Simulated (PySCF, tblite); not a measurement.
Isomers of C3H6NSSi (doublet state). Computed with GFN2-xTB (tblite): harmonic, unscaled wavenumbers at the GFN2-xTB geometry, gas phase. The method is semi-empirical: single wavenumbers can be off by several per cent or more. Modes of hydrogen on silicon and sulfur can be 10 to 20 % off. One conformer each. Open shells enter through the occupations alone, without spin polarisation, and single modes of such species can be off by tens of per cent.

Electronic energies: B3LYP/pcH-1 single points on the GFN2-xTB geometries (PySCF, gas phase).

```
             SMILES  electronic energy, lowest = 0 (kcal/mol)
[CH2]C[Si@@H](S)C#N                                      14.4
     C=C/C=N/[SiH]S                                      24.4
       CC[Si](S)C#N                                       0.0
[H]/N=C\C=C/S[SiH2]                                      39.2
  C[CH][Si@H](S)C#N                                       9.7
```

Question: How do GFN2-xTB zero-point energies change the relative energies?

Answer: 
```csv
SMILES,ZPE (kcal/mol),of it from modes above 1550 cm⁻¹,electronic (kcal/mol),"with ZPE, lowest = 0 (kcal/mol)",lowest mode (cm⁻¹),rings
CC[Si](S)C#N,51.6,28.2,0.0,0.0,43,0
C[CH][Si@H](S)C#N,48.1,27.3,9.7,6.2,24,0
[CH2]C[Si@@H](S)C#N,47.6,27.6,14.4,10.3,56,0
C=C/C=N/[SiH]S,49.3,26.8,24.4,22.0,82,0
[H]/N=C\C=C/S[SiH2],49.7,29.1,39.2,37.3,33,0
```

The zero-point energies span 4.0 kcal/mol, from `[CH2]C[Si@@H](S)C#N` to `CC[Si](S)C#N`. The order is unchanged.

Question: And how do the electronic energies of GFN2-xTB itself compare?

Answer: `CC[Si](S)C#N` 30.3; `C[CH][Si@H](S)C#N` 41.8; `[CH2]C[Si@@H](S)C#N` 48.6; `C=C/C=N/[SiH]S` 0.0; `[H]/N=C\C=C/S[SiH2]` 33.9 kcal/mol, lowest = 0. Against the energies above, taken from the same isomer `CC[Si](S)C#N`, the largest difference is 54.7 kcal/mol.

Question: What do entropy and thermal enthalpy add at 298.15 K and 1 bar (rigid rotor, harmonic oscillator, one conformer each)?

Answer: 
```tsv
SMILES	point group	symmetry number	S (cal/(mol K))	H − H(0) (kcal/mol)	ZPE + H − H(0) − TS (kcal/mol)
CC[Si](S)C#N	C1	1	97.4	6.36	29.0
[CH2]C[Si@@H](S)C#N	C1	1	97.2	6.59	25.2
C=C/C=N/[SiH]S	Cs	1	92.6	5.99	27.7
[H]/N=C\C=C/S[SiH2]	C1	1	93.5	5.95	27.7
```

S holds R ln(2S + 1) for the spin.

Not tabulated: `C[CH][Si@H](S)C#N` (lowest mode only 24 cm⁻¹).

Wall time of the runs with 12 atoms in the input: PySCF (5 runs), 45 to 63 s each. They ran on one thread of Arm Neoverse V1 or Arm Neoverse V2. The hosts were shared with other jobs, which can slow a run.
